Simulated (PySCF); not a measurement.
## Simulated absorption spectrum

Species: C5H4ClFO.
Numbering: `[F:1][CH2:2][c:3]1[cH:4][cH:5][c:6]([Cl:7])[o:8]1` (hydrogens: H9, H10 on C2; H11 on C4; H12 on C5)

Geometry (PBE0-D3(BJ)/def2-SVP, Å), atoms numbered from 1 in this order:
```
atom  x, y, z in Å
F1     2.333    0.738    1.218
C2     1.901    0.340   -0.027
C3     0.452    0.056   -0.046
C4    -0.278   -1.097    0.014
C5    -1.653   -0.717    0.010
C6    -1.641    0.647   -0.047
Cl7   -2.899    1.784   -0.088
O8    -0.392    1.124   -0.083
H9     2.142    1.142   -0.744
H10    2.446   -0.572   -0.317
H11    0.125   -2.107    0.060
H12   -2.533   -1.354    0.043
```

Method: TDDFT CAM-B3LYP/def2-SVPD, vertical, gas phase, core orbitals frozen in the response (PySCF).

Broadening: Gaussians 0.4 eV wide at half height, area fixed by f = 4.319×10⁻⁹ ∫ε dν̃. The width is an assumption, not a result. The curve ends short of the highest state used, and states not computed would add to its high-energy end.

E (eV), ε (L mol⁻¹ cm⁻¹) and a bar:
```
     5.17         38 
     5.22        105 
     5.26        219 
     5.30        435 #
     5.34        815 #
     5.39       1655 ##
     5.43       2740 ####
     5.47       4291 ######
     5.52       6956 ##########
     5.56       9617 ##############
     5.60      12579 ##################
     5.64      15566 ######################
     5.69      18793 ###########################
     5.73      20528 #############################
     5.77      21214 ##############################
     5.82      20445 #############################
     5.86      18650 ##########################
     5.90      16094 #######################
     5.94      13140 ###################
     5.99       9434 #############
     6.03       6800 ##########
     6.07       4640 #######
     6.11       2999 ####
     6.16       1620 ##
     6.20        947 #
     6.24        551 #
     6.29        315 
     6.33        258 
     6.37        271 
     6.41        328 
     6.46        438 #
     6.50        542 #
     6.54        649 #
     6.59        775 #
     6.63        856 #
     6.67        910 #
     6.71        933 #
     6.76        910 #
     6.80        856 #
     6.84        776 #
     6.88        682 #
     6.93        570 #
     6.97        500 #
     7.01        463 #
```

**Question.** Where are the band maxima, and which computed states make them?

**Answer.** 215 nm (5.77 eV), ε about 21000, made up of S1 (100%); 185 nm (6.71 eV), ε about 930, made up of S3 (34%) and S4 (63%) (ε in L mol⁻¹ cm⁻¹; maxima over ε = 5, shares over 10%). The states used: S1 5.77 eV (f 0.315); S2 6.50 eV (f 0.0010); S3 6.61 eV (f 0.0057); S4 6.78 eV (f 0.0094); S5 7.31 eV (f 0.012); S6 7.61 eV (f 0.013).

**Question.** What would ε be at 5.77 eV, the highest of these maxima, with half the width (0.2 eV)?

**Answer.** About 42400 L mol⁻¹ cm⁻¹ against 21200, a factor of about 2.00; a lone state at its own centre would give exactly 2.

**Question.** Does any computed singlet lie in the visible range?

**Answer.** No computed singlet lies in the visible range (380 to 750 nm); the lowest, at 215 nm, stands 2.51 eV above its violet end (3.26 eV).

**Question.** Coming from long wavelengths, where does ε first pass 100 L mol⁻¹ cm⁻¹?

**Answer.** At about 238 nm (5.22 eV), 0.56 eV below S1.

Time: 71 s wall; peak memory 0.95 GiB. Hardware: an Arm Neoverse N1 with one thread, shared host with 64 logical CPUs at a one-minute load of 41.

One conformer stands for the species.
